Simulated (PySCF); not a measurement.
# Spinor energies of Md⁸⁴⁺ (mendelevium, charge +84)

Start: [Ne] 3s2 3p5; 3p1/2 filled at m_j = -1/2, +1/2; 3p3/2 filled at m_j = -1/2, +1/2, +3/2. Calculated with PySCF 2.14 in an uncontracted even-tempered set (17 s from 36 bohr⁻², ratio 2.4; 15 p from 47 bohr⁻², ratio 2.4; 4 d from 160 bohr⁻², ratio 2.6; 4 f from 240 bohr⁻², ratio 2.6): generalised Hartree-Fock with the X2C-1e Hamiltonian and a Gaussian nucleus; one run each with spin-orbit coupling (SO) switched off, then screened by Boettger's factors.

```tsv
spinor shell	electrons	ε, spin-free (eV)	ε, screened SO (eV)	weight of nominal j (screened SO)	rms radius, screened SO (bohr)
1s1/2	2	-154639.6	-154490.9	1.000	0.0131
2s1/2	2	-36439.2	-36390.8	1.000	0.0529
2p1/2	2	-30810.3	-35518.1	1.000	0.0438
2p3/2	4	-30810.3	-29261.6	1.000	0.0543
3s1/2	2	-14366.3	-14351.0	1.000	0.130
3p1/2	2	-12757.1	-14009.1	1.000	0.122
3p3/2	3	-12757.1	-12327.3	1.000	0.139
```

```csv
quantity,spin-free,screened SO
E (hartree),-26102.49460,-26275.95088
M_J,3/2,3/2
⟨J²⟩,3.750,3.750
⟨L²⟩,2.000,2.204
⟨S²⟩,0.750,0.954
```

Each row is a mean over spinors that exchange with the open shell spreads, by up to 41.513 eV (3s1/2).

Breit and QED terms are absent; they matter most for the inner s and p1/2 levels.

Densities and radii are taken from the X2C orbitals without a picture-change correction, which distorts them close to the nucleus.

Without spin-orbit coupling the j labels of p, d and f shells carry no meaning; the spin-free column gives the mean over the occupied spinors of each nl shell.

Run times: of two timed runs behind this, the shorter needed 4.6 s of wall time and the longer 5.2 s, on one thread of Arm Neoverse V1. The hosts were shared with other jobs. Work shared with other runs, such as the integrals, isn't counted.
